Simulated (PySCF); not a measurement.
Species: C5H10FSSi (doublet state).
SMILES with atom numbers: `[F:1][C@@H:2]1[SiH:3][CH2:4][CH2:5][CH2:6][C@@H:7]1[SH:8]` (hydrogens: H9 on C2; H10 on Si3; H11, H12 on C4; H13, H14 on C5; H15, H16 on C6; H17 on C7; H18 on S8)

Geometry (GFN2-xTB, Å), atoms numbered from 1 in this order:
```xyz
18
C5H10FSSi angstrom
F      0.911   -0.181    2.126
C      0.801    0.755    1.108
Si    -1.022    1.375    1.015
C     -1.953   -0.097    0.257
C     -1.168   -0.628   -0.946
C      0.251   -1.053   -0.577
C      1.158    0.120   -0.223
S      2.903   -0.509   -0.254
H      1.516    1.548    1.360
H     -1.049    2.587    0.186
H     -2.066   -0.901    0.986
H     -2.957    0.189   -0.058
H     -1.690   -1.494   -1.363
H     -1.125    0.136   -1.728
H      0.696   -1.587   -1.421
H      0.226   -1.741    0.272
H      1.102    0.892   -0.997
H      3.457    0.595    0.244
```

The hyperfine couplings belong to this conformer and change with its torsions.

Method: PySCF, UKS B3LYP, pcH-1 on C F H S Si, non-relativistic, mean-field spin-orbit, GIAO. The structure is a single GFN2-xTB conformer in the gas phase; no vibrational or solvent corrections. A GFN2-xTB geometry isn't a minimum of the functional, and hyperfine couplings can be far from their values at a DFT geometry, by a factor of two or more for some ions and for spin on atoms past the first row. Stability of the SCF solution: not tested.

Problem. What is the g tensor, term by term?

Solution. 
```json
{"Δg (ppm)": "relativistic mass correction", "1": "-141", "2": "-141", "3": "-141"}
{"Δg (ppm)": "gauge correction", "1": "1", "2": "79", "3": "90"}
{"Δg (ppm)": "orbital Zeeman/spin–orbit", "1": "2", "2": "520", "3": "2099"}
{"Δg (ppm)": "total", "1": "-138", "2": "458", "3": "2048"}
```

So g = 2.00218, 2.00278, 2.00437 and g_iso = 2.00311; the tensor is rhombic: the two nearest values differ by 27 % of g3 − g1. 

Problem. What are the electron Larmor frequencies g μB B/h along the three axes at 340 mT?

Solution. 9.5278, 9.5307, 9.5382 GHz for g1, g2 and g3, a range of 10.4 MHz.

Problem. How much does each term add to the isotropic shift?

Solution. The orbital-Zeeman/spin–orbit term 874, the mass correction -141 and the gauge correction 57 ppm, for a total of 790 ppm. The orbital-Zeeman/spin–orbit term is the largest in size. The mass correction is the same along every axis, so the anisotropy comes from the other two: their spans along these axes are 89 (gauge) and 2097 ppm (orbital Zeeman/spin–orbit).

Problem. What effective moment and Curie constant follow for a powder?

Solution. With the mean of g² = 4.0124 and S(S+1) = 0.75: μ_eff = √(⟨g²⟩S(S+1)) = 1.735 μB and χT = 0.12505·⟨g²⟩·S(S+1) = 0.376 cm³ K/mol (cgs; spin-Hamiltonian part alone).

Problem. In a frozen sample, at which fields do the three g values resonate at 9.5, 34, 94 and 263 GHz (hyperfine left aside), and which band first spreads them over more than twice a line width of 1.0 mT?

Solution. 
```csv
band,GHz,B(g3) mT,B(g2) mT,B(g1) mT,spread mT
X,9.5,338.64,338.91,339.01,0.37
Q,34.0,1211.96,1212.93,1213.29,1.32
W,94.0,3350.73,3353.39,3354.38,3.66
J,263.0,9374.90,9382.35,9385.14,10.24
```

The spread grows in proportion to the frequency. W band is the first where it exceeds 2.0 mT.

The largest Mulliken spin population is on Si3 (+0.94). The angles at Si3 add up to 325.4°, so it is pyramidal.

The HOMO–LUMO gaps are 5.99 eV among the α and 3.68 eV among the β orbitals.

The PySCF run behind this (18 atoms in its input) took 3.4 min on one thread of Arm Neoverse N1, with a peak memory of 1.2 GiB. The host was shared with other jobs.
